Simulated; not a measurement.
Values are calculated unless marked as measured or tabulated.
Species: Lr3+. Configuration: [Rn] 5f13.5 6d0.5 (fractional occupations, a model configuration). Level of theory: non-relativistic Kohn-Sham, BLYP, spin-polarised, spherical densities, point nucleus; open shells are filled with parallel spins first (spin-orbit coupling, left out, can overturn this in heavy ions); relativity is left out, which matters for an element this heavy (a radial shooting solver on a logarithmic mesh with Libxc functionals).

Local quantities along the radius. ELF = 1/(1 + alpha^2) is the electron localisation function; alpha = (tau - tau_W)/tau_unif compares the Pauli kinetic energy density with that of the uniform gas (summed over spins).

```
   r/bohr * ELF (the largest magnitude, 0.999, reaches the edge; | marks zero)
0.0005715 |                                                      *
0.0007808 |                                                      *
 0.001075 |                                                      *
 0.001469 |                                                      *
 0.002023 |                                                      *
 0.002764 |                                                      *
 0.003776 |                                                      *
 0.005199 |                                                      *
 0.007103 |                                                     *
 0.009782 |                                                  *
  0.01336 |                                     *
   0.0184 |                    *
  0.02514 |                    *
  0.03462 |                                  *
   0.0473 |                                    *
  0.06514 |                       *
  0.08899 |                         *
   0.1226 |                                   *
   0.1674 |                     *
   0.2287 |                             *
    0.315 |                                     *
   0.4303 |             *
   0.5926 |                                   *
   0.8096 |                                *
    1.115 |                    *
    1.523 |                              *
    2.098 |                           *
    2.866 |     *
    3.946 *
    5.391 *
```

On this mesh the ELF has minima near r = 0.022, 0.076, 0.20, 0.43, 1.1 bohr, which separate the shells, and maxima near 0.040 (0.70), 0.12 (0.66), 0.27 (0.70), 0.70 (0.70), 1.8 (0.60).

Run time: the run behind this needed 0.42 s of wall time on one thread (processor not recorded).
